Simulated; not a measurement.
`CB(C)SS` + NH₃ → `CB(C)N` + `SS` at 298.15 K and 1 bar (ligand exchange at a B–S bond).

Calculated with an electronic-structure code (gas phase, PBE0-D4/def2-TZVP geometries, no zero-point term in ΔE). CBS: MP2 limit from def2 TZ/QZ plus the TZ coupled-cluster correction, frozen cores. This one scheme is used for every species. Each species was taken in one conformer, which may not be the lowest. Close contacts that the SMILES don't draw, and that count in the energies: S···B 2.08 Å in `CB(C)SS`.

```csv
species,CCSD(T)/CBS energy (Eh),H − E (kJ/mol),S (J/(mol·K))
`CB(C)SS`,-900.69974,257.5,347.7
NH₃,-56.50880,100.5,192.4
`CB(C)N`,-160.48988,294.3,311.2
`SS`,-796.74576,60.1,251.3
```

H − E and S are ideal-gas, rigid-rotor, harmonic terms from PBE0-D4/def2-TZVP, for one conformer and one mirror image of each species. 1 Eh = 2625.50 kJ/mol, R = 8.31446 J/(mol·K).

Question: By hand: ΔE, ΔH, ΔS and ΔG.

Answer: ΔE = (-160.48988) + (-796.74576) − (-900.69974) − (-56.50880) = -0.02710 Eh = -71.2 kJ/mol. Δ(H − E) = 294.3 + 60.1 − 257.5 − 100.5 = -3.6, so ΔH = -74.8 kJ/mol. ΔS = 311.2 + 251.3 − 347.7 − 192.4 = 22.4 J/(mol·K). ΔG = -74.8 − 298.15 × (22.4)/1000 = -81.5 kJ/mol.

Question: By hand: the equilibrium constant, and the temperature at which ΔG would vanish if ΔH and ΔS stayed fixed.

Answer: log₁₀ K = −ΔG/(RT ln 10) = 14.3. ΔH and −TΔS have one sign here, so there is no such temperature.

ΔH outweighs TΔS. A doubt of 5 kJ/mol in ΔE shifts log₁₀ K by 0.9 here. Other conformers and mirror images would add mixing entropy, several J/(mol·K) or more a flexible species. These are equilibria of isolated gas molecules and say nothing of rates. Largest T1 diagnostic: 0.012 (customary marks: 0.02 for closed shells, 0.045 for open ones).

Wall times of runs on species here (4 to 12 atoms): PBE0-D4/def2-TZVP relaxation (4 runs), 2.4 to 49 s each; PBE0-D4/def2-TZVP vibrational analysis (4 runs), 7.5 s to 4.8 min each. They ran on 2 to 4 threads of various AMD EPYC, Arm Neoverse and Intel Xeon processors (where recorded). Some hosts were shared with other jobs. The program was a development build.
